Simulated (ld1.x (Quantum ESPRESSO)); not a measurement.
## Pseudopotential generation for Ta (Z = 73): PAW, PBE, scalar-relativistic.

ld1.x (Quantum ESPRESSO) 7.5 was run on this input:

```
&input
   title='Ta', zed=73., rel=1, dft='PBE', iswitch=3,
   config='[Xe] 4f14 5d3 5f-2 6s2 6p0',
   nld=4, rlderiv=2.25, eminld=-7.0, emaxld=5.0, deld=0.02
 /
 &inputp
   pseudotype=3, lpaw=.true., tm=.true., lloc=-1, rcloc=1.30,
   nlcc=.true., new_core_ps=.true., rcore=0.75,
   which_augfun='BESSEL', rmatch_augfun=1.50,
   file_pseudopw='Ta.UPF', file_wfcaegen='ae.wfc', file_wfcncgen='nc.wfc', file_beta='beta', file_chi='chi', file_wfcusgen='us.wfc'
 /
8
5S  1  0   2.00   0.00  1.50  1.60  0.0
6S  2  0   2.00   0.00  1.50  1.60  0.0
5P  2  1   6.00   0.00  1.85  2.00  0.0
6P  3  1   0.00   0.00  1.85  2.00  0.0
5D  3  2   3.00   0.00  1.70  1.90  0.0
5D  3  2   0.00   2.05  1.70  1.90  0.0
5F  4  3  -2.00  -0.20  1.50  2.05  0.0
5F  4  3  -2.00   2.10  1.50  2.05  0.0
 &test
   configts(1)='5s2 5p6 5d3 6s2 6p0'
 /
```

Command:

```bash
ld1.x < Ta.in > Ta.out
```

The program printed (shortened: banner, matrices, multipoles, cross overlaps and the repeated all-electron block are left out):

```
Program LD1 v.7.5
     --------------------------- All-electron run ----------------------------

     Ta
     scalar relativistic calculation

     atomic number is 73.00
     dft =PBE   lsd =0 sic =0 latt =0  beta=0.20 tr2=1.0E-14
     Exchange-correlation= PBE
                           (   1   4   3   4   0   0   0)
     mesh =1273 r(mesh) = 100.43799 a.u. xmin = -7.00 dx = 0.01250
     1 Ry =  13.60569312 eV, c = 137.03599908

     n l     nl                  e(Ry)          e(Ha)          e(eV)
     1 0     1S 1( 2.00)     -4951.7605     -2475.8802    -67372.1337
     2 0     2S 1( 2.00)      -850.7551      -425.3776    -11575.1131
     2 1     2P 1( 6.00)      -745.4767      -372.7383    -10142.7271
     3 0     3S 1( 2.00)      -194.8940       -97.4470     -2651.6676
     3 1     3P 1( 6.00)      -163.5864       -81.7932     -2225.7059
     4 0     4S 1( 2.00)       -39.7359       -19.8680      -540.6347
     4 1     4P 1( 6.00)       -29.4680       -14.7340      -400.9329
     3 2     3D 1(10.00)      -127.0809       -63.5405     -1729.0238
     5 0     5S 1( 2.00)        -5.3656        -2.6828       -73.0021
     5 1     5P 1( 6.00)        -2.8957        -1.4479       -39.3986
     4 2     4D 1(10.00)       -16.3309        -8.1655      -222.1936
     4 3     4F 1(14.00)        -1.8157        -0.9079       -24.7045
     5 2     5D 1( 3.00)        -0.2639        -0.1320        -3.5906
     6 0     6S 1( 2.00)        -0.4000        -0.2000        -5.4422
     6 1     6P 1( 0.00)        -0.1023        -0.0511        -1.3912

     final scf error:  1.8E-15 reached in  29 iterations

     Etot =  -31209.127620 Ry,  -15604.563810 Ha, -424621.813034 eV

     Ekin =   34296.311234 Ry,   17148.155617 Ha,  466625.085903 eV
     Encl =  -77083.937461 Ry,  -38541.968731 Ha,-1048780.397810 eV
     Eh   =   12208.679052 Ry,    6104.339526 Ha,  166107.540615 eV
     Exc  =    -630.180445 Ry,    -315.090222 Ha,   -8574.041741 eV

     normalization and overlap integrals

     s(1S/1S) =  1.000000  <r> =   0.0187  <r2> =    0.0005  r(max) =   0.0116
     s(2S/2S) =  1.000000  <r> =   0.0789  <r2> =    0.0074  r(max) =   0.0670
     s(2P/2P) =  1.000000  <r> =   0.0706  <r2> =    0.0061  r(max) =   0.0549
     s(3S/3S) =  1.000000  <r> =   0.2048  <r2> =    0.0479  r(max) =   0.1891
     s(3P/3P) =  1.000000  <r> =   0.2049  <r2> =    0.0487  r(max) =   0.1868
     s(4S/4S) =  1.000000  <r> =   0.4587  <r2> =    0.2376  r(max) =   0.4262
     s(4P/4P) =  1.000000  <r> =   0.4877  <r2> =    0.2706  r(max) =   0.4480
     s(3D/3D) =  1.000000  <r> =   0.1856  <r2> =    0.0404  r(max) =   0.1529
     s(5S/5S) =  1.000000  <r> =   1.1000  <r2> =    1.3609  r(max) =   0.9847
     s(5P/5P) =  1.000000  <r> =   1.2940  <r2> =    1.9028  r(max) =   1.1298
     s(4D/4D) =  1.000000  <r> =   0.5231  <r2> =    0.3173  r(max) =   0.4593
     s(4F/4F) =  1.000000  <r> =   0.6395  <r2> =    0.5210  r(max) =   0.4424
     s(5D/5D) =  1.000000  <r> =   2.2575  <r2> =    6.3202  r(max) =   1.5833
     s(6S/6S) =  1.000000  <r> =   3.2994  <r2> =   12.4368  r(max) =   2.7789
     s(6P/6P) =  1.000000  <r> =   4.9596  <r2> =   28.8401  r(max) =   3.8944

     ------------------------ End of All-electron run ------------------------

     --------------------- Generating PAW atomic setup --------------------

      Generating local potential from pseudized AE potential:
      Matching radius rcloc =   1.3000

      Local pseudo, rcloc= 1.296 Estimated cut-off energy=    14.86 Ry

      Computing core charge for nlcc:

       r > 0.76 : true rho core
      Core charge pseudized with two Bessel functions
      Integrated core pseudo-charge :  36.90
      Wfc-us  5S rcutus= 1.583  Estimated cut-off energy=    21.38 Ry
      Wfc-us  6S rcutus= 1.583  Estimated cut-off energy=    41.35 Ry
      Wfc-us  5P rcutus= 1.983  Estimated cut-off energy=    21.62 Ry
      Wfc-us  6P rcutus= 1.983  Estimated cut-off energy=    39.57 Ry
      Wfc-us  5D rcutus= 1.886  Estimated cut-off energy=    31.69 Ry
      Wfc-us  5D rcutus= 1.886  Estimated cut-off energy=    42.52 Ry
      Wfc-us  5F rcutus= 2.033  Estimated cut-off energy=    33.58 Ry
      Wfc-us  5F rcutus= 2.033  Estimated cut-off energy=    35.88 Ry

     Required augmentation: BESSEL   radius:    1.500000
     Suggested rho cutoff for augmentation:  68.15 Ry

     Estimated PAW energy = -726.421066 Ryd

     ------------------- End of pseudopotential generation -------------------

     Computing logarithmic derivative in   2.26101
     Computing logarithmic derivative in   2.26101
     Computing the partial wave expansion
     R is outside the sphere for l=    0 j= 0.00
     R is outside the sphere for l=    0 j= 0.00
     R is outside the sphere for l=    1 j= 0.00
     R is outside the sphere for l=    1 j= 0.00
     R is outside the sphere for l=    2 j= 0.00
     R is outside the sphere for l=    2 j= 0.00
     R is outside the sphere for l=    3 j= 0.00
     R is outside the sphere for l=    3 j= 0.00

     ---------------------- Testing the pseudopotential ----------------------

     Ta
     scalar relativistic calculation

     atomic number is 73.00   valence charge is 13.00
     dft = SLA  PW   PBX  PBC   lsd =0 sic =0 latt =0  beta=0.20 tr2=1.0E-14
     mesh =1273 r(mesh) = 100.43799 xmin = -7.00 dx = 0.01250

     n l     nl             e AE (Ry)        e PS (Ry)    De AE-PS (Ry)
     1 0     5S   1( 2.00)       -5.36556       -5.36548       -0.00008
     2 1     5P   1( 6.00)       -2.89574       -2.89568       -0.00006
     3 2     5D   1( 3.00)       -0.26390       -0.26388       -0.00002
     2 0     6S   1( 2.00)       -0.40000       -0.39999       -0.00001
     3 1     6P   1( 0.00)       -0.10225       -0.10225        0.00000

     eps = 3.1E-15  iter =  7

     Etot =  -31209.127620 Ry,  -15604.563810 Ha, -424621.813034 eV
     Etotps =  -726.421091 Ry,    -363.210546 Ha,   -9883.462448 eV

     Ekin =     226.225475 Ry,     113.112737 Ha,    3077.954386 eV
     Encl =    -412.602762 Ry,    -206.301381 Ha,   -5613.746564 eV
     Ehrt =      90.137220 Ry,      45.068610 Ha,    1226.379356 eV
     Ecxc =    -630.181024 Ry,    -315.090512 Ha,   -8574.049626 eV
     (Ecc =    -156.319408 Ry,     -78.159704 Ha,   -2126.833894 eV)

     ---------------------- End of pseudopotential test ----------------------
```

Note: ghost state, extra bound levels that the all-electron valence spectrum of the same l lacks: f at -17.0 eV (p not tested). A true bound ghost makes a file unfit for plane-wave use. Its overlap operator is not positive definite in a basis up to 400 Ry (lowest eigenvalue p -0.10), so the file is unfit for use: the generalised eigenproblem breaks down once the basis is large enough, and its test numbers describe a broken file.

Generation and configuration tests took about 2.8 s on one core of a shared server CPU.
